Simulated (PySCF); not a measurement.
Isomers of C5H10O2Si2.

All values: PBE0/pcSseg-1 (PySCF) at GFN2-xTB geometries, gas phase, one conformer each.

(1) Rank by HOMO–LUMO gap, lowest first.
A. `[O:1]=[C:2]1[SiH2:3][O:4][SiH2:5][C@@H:6]1[CH:7]1[CH2:8][CH2:9]1` with Si5–C6–C7–C8 74°, O1–C2–Si3–O4 -149°, C2–Si3–O4–Si5 -4°, Si3–O4–Si5–C6 -13°, O4–Si5–C6–C7 155°
B. `[CH:1]#[C:2][C:3]1([SiH2:4][O:5][SiH2:6][OH:7])[CH2:8][CH2:9]1` with C2–C3–Si4–O5 -46°, C3–Si4–O5–Si6 20°, Si4–O5–Si6–O7 -10°, O5–Si6–O7–H 23°
C. `[CH3:1][C:2](=[O:3])[C@@:4]1([SiH3:5])[CH:6]=[CH:7][O:8][SiH2:9]1` with C1–C2–C4–Si5 -156°
D. `[CH2:1]=[C:2]1[SiH2:3][O:4][SiH2:5][CH:6]=[CH:7][C@H:8]1[OH:9]` with C7–C8–O9–H 171°, C1–C2–Si3–O4 161°, C2–Si3–O4–Si5 -27°, Si3–O4–Si5–C6 3°, O4–Si5–C6–C7 37°
E. `[CH2:1]=[CH:2][O:3]/[C:4]([SiH3:5])=[C:6](/[SiH3:7])[CH:8]=[O:9]` with C1–C2–O3–C4 160°, C2–O3–C4–Si5 155°, C4–C6–C8–O9 169°

(2) Rank by the lowest IAO charge on any atom, lowest value first.
A. `[O:1]=[C:2]([OH:3])[C:4]1=[C:5]([CH2:6][SiH3:7])[CH2:8][SiH2:9]1` with O1–C2–O3–H 0°, O1–C2–C4–C5 6°, C4–C5–C6–Si7 -86°
B. `[CH3:1][C:2](=[O:3])[C@@:4]1([SiH3:5])[CH:6]=[CH:7][O:8][SiH2:9]1` with C1–C2–C4–Si5 -156°
C. `[CH2:1]=[CH:2][O:3]/[C:4]([SiH3:5])=[C:6](/[SiH3:7])[CH:8]=[O:9]` with C1–C2–O3–C4 160°, C2–O3–C4–Si5 155°, C4–C6–C8–O9 169°
D. `[CH2:1]=[C:2]([CH3:3])[Si@@H:4]1[CH2:5][SiH2:6][C:7](=[O:8])[O:9]1` with C1–C2–Si4–C5 103°
E. `[O:1]=[C:2]1[SiH2:3][O:4][SiH2:5][C@@H:6]1[CH:7]1[CH2:8][CH2:9]1` with Si5–C6–C7–C8 74°, O1–C2–Si3–O4 -149°, C2–Si3–O4–Si5 -4°, Si3–O4–Si5–C6 -13°, O4–Si5–C6–C7 155°

(3) Rank by the highest IAO charge on any atom, lowest value first.
A. `[CH2:1]=[CH:2][Si@H:3]([CH:4]=[O:5])[C:6](=[CH2:7])[O:8][SiH3:9]` with C1–C2–Si3–C4 -127°, C2–Si3–C4–O5 123°, C2–Si3–C6–C7 -112°, Si3–C6–O8–Si9 179°
B. `[CH2:1]=[C:2]1[SiH2:3][O:4][SiH2:5][CH:6]=[CH:7][C@H:8]1[OH:9]` with C7–C8–O9–H 171°, C1–C2–Si3–O4 161°, C2–Si3–O4–Si5 -27°, Si3–O4–Si5–C6 3°, O4–Si5–C6–C7 37°
C. `[O:1]=[CH:2][C:3]1=[C:4]([CH2:5][CH2:6][OH:7])[SiH2:8][SiH2:9]1` with O1–C2–C3–C4 -178°, C3–C4–C5–C6 -121°, C4–C5–C6–O7 179°, C5–C6–O7–H 60°
D. `[CH2:1]=[C:2]([CH3:3])[Si@@H:4]1[CH2:5][SiH2:6][C:7](=[O:8])[O:9]1` with C1–C2–Si4–C5 103°
E. `[CH2:1]=[CH:2][O:3]/[C:4]([SiH3:5])=[C:6](/[SiH3:7])[CH:8]=[O:9]` with C1–C2–O3–C4 160°, C2–O3–C4–Si5 155°, C4–C6–C8–O9 169°
F. `[O:1]=[C:2]=[C:3]([CH:4]=[O:5])[C@H:6]([SiH3:7])[CH2:8][SiH3:9]` with C2–C3–C4–O5 -179°, C2–C3–C6–Si7 99°, C3–C6–C8–Si9 -168°

Results:

(1) E (5.13 eV), A (5.34 eV), C (6.13 eV), D (6.77 eV), B (7.88 eV).

(2) E (-0.898 e), D (-0.861 e), B (-0.601 e), A (-0.544 e), C (-0.412 e).

(3) C (+0.469 e), F (+0.600 e), E (+0.615 e), A (+0.862 e), B (+1.011 e), D (+1.115 e).

All values together:

```tsv
SMILES	μ (D)	HOMO (eV)	LUMO (eV)	lowest IAO charge (e)	highest IAO charge (e)	lowest Hirshfeld charge (e)	highest Hirshfeld charge (e)
O=C(O)C1=C(C[SiH3])C[SiH2]1	1.55	-7.36	-1.29	-0.544 (C)	+0.758 (Si)	-0.274 (O)	+0.341 (Si)
C=C[Si@H](C=O)C(=C)O[SiH3]	3.25	-6.65	-1.43	-0.597 (O)	+0.862 (Si)	-0.215 (O)	+0.392 (Si)
O=C1[SiH2]O[SiH2][C@@H]1C1CC1	1.82	-6.64	-1.30	-0.898 (O)	+1.012 (Si)	-0.320 (O)	+0.414 (Si)
C=CO/C([SiH3])=C(/[SiH3])C=O	2.89	-7.21	-2.08	-0.412 (O)	+0.615 (Si)	-0.217 (O)	+0.317 (Si)
C=C1[SiH2]O[SiH2]C=C[C@H]1O	1.07	-7.54	-0.77	-0.888 (O)	+1.011 (Si)	-0.306 (O)	+0.403 (Si)
C#CC1([SiH2]O[SiH2]O)CC1	2.56	-7.79	0.09	-0.887 (O)	+1.228 (Si)	-0.324 (O)	+0.454 (Si)
O=C=C(C=O)[C@H]([SiH3])C[SiH3]	1.89	-7.33	-1.89	-0.532 (C)	+0.600 (Si)	-0.223 (O)	+0.321 (Si)
CC(=O)[C@@]1([SiH3])C=CO[SiH2]1	2.28	-6.76	-0.63	-0.601 (O)	+1.016 (Si)	-0.227 (O)	+0.430 (Si)
C=C(C)[Si@@H]1C[SiH2]C(=O)O1	4.83	-7.37	-0.56	-0.861 (C)	+1.115 (Si)	-0.260 (O)	+0.424 (Si)
O=CC1=C(CCO)[SiH2][SiH2]1	3.67	-7.36	-2.16	-0.541 (O)	+0.469 (Si)	-0.227 (O)	+0.247 (Si)
```

Conformers: `[O:1]=[C:2]([OH:3])[C:4]1=[C:5]([CH2:6][SiH3:7])[CH2:8][SiH2:9]1` with O1–C2–O3–H 0°, O1–C2–C4–C5 6°, C4–C5–C6–Si7 -86°; `[CH2:1]=[CH:2][Si@H:3]([CH:4]=[O:5])[C:6](=[CH2:7])[O:8][SiH3:9]` with C1–C2–Si3–C4 -127°, C2–Si3–C4–O5 123°, C2–Si3–C6–C7 -112°, Si3–C6–O8–Si9 179°; `[O:1]=[C:2]1[SiH2:3][O:4][SiH2:5][C@@H:6]1[CH:7]1[CH2:8][CH2:9]1` with Si5–C6–C7–C8 74°, O1–C2–Si3–O4 -149°, C2–Si3–O4–Si5 -4°, Si3–O4–Si5–C6 -13°, O4–Si5–C6–C7 155°; `[CH2:1]=[CH:2][O:3]/[C:4]([SiH3:5])=[C:6](/[SiH3:7])[CH:8]=[O:9]` with C1–C2–O3–C4 160°, C2–O3–C4–Si5 155°, C4–C6–C8–O9 169°; `[CH2:1]=[C:2]1[SiH2:3][O:4][SiH2:5][CH:6]=[CH:7][C@H:8]1[OH:9]` with C7–C8–O9–H 171°, C1–C2–Si3–O4 161°, C2–Si3–O4–Si5 -27°, Si3–O4–Si5–C6 3°, O4–Si5–C6–C7 37°; `[CH:1]#[C:2][C:3]1([SiH2:4][O:5][SiH2:6][OH:7])[CH2:8][CH2:9]1` with C2–C3–Si4–O5 -46°, C3–Si4–O5–Si6 20°, Si4–O5–Si6–O7 -10°, O5–Si6–O7–H 23°; `[O:1]=[C:2]=[C:3]([CH:4]=[O:5])[C@H:6]([SiH3:7])[CH2:8][SiH3:9]` with C2–C3–C4–O5 -179°, C2–C3–C6–Si7 99°, C3–C6–C8–Si9 -168°; `[CH3:1][C:2](=[O:3])[C@@:4]1([SiH3:5])[CH:6]=[CH:7][O:8][SiH2:9]1` with C1–C2–C4–Si5 -156°; `[CH2:1]=[C:2]([CH3:3])[Si@@H:4]1[CH2:5][SiH2:6][C:7](=[O:8])[O:9]1` with C1–C2–Si4–C5 103°; `[O:1]=[CH:2][C:3]1=[C:4]([CH2:5][CH2:6][OH:7])[SiH2:8][SiH2:9]1` with O1–C2–C3–C4 -178°, C3–C4–C5–C6 -121°, C4–C5–C6–O7 179°, C5–C6–O7–H 60°.

Run times: 10 timed runs behind this (PBE0/pcSseg-1 NMR shielding; inputs of 19 atoms) needed 31 s to 2.1 min of wall time each (median 79 s), on one thread of various Arm Neoverse and Intel Xeon processors. The hosts were shared, so the times are rough.
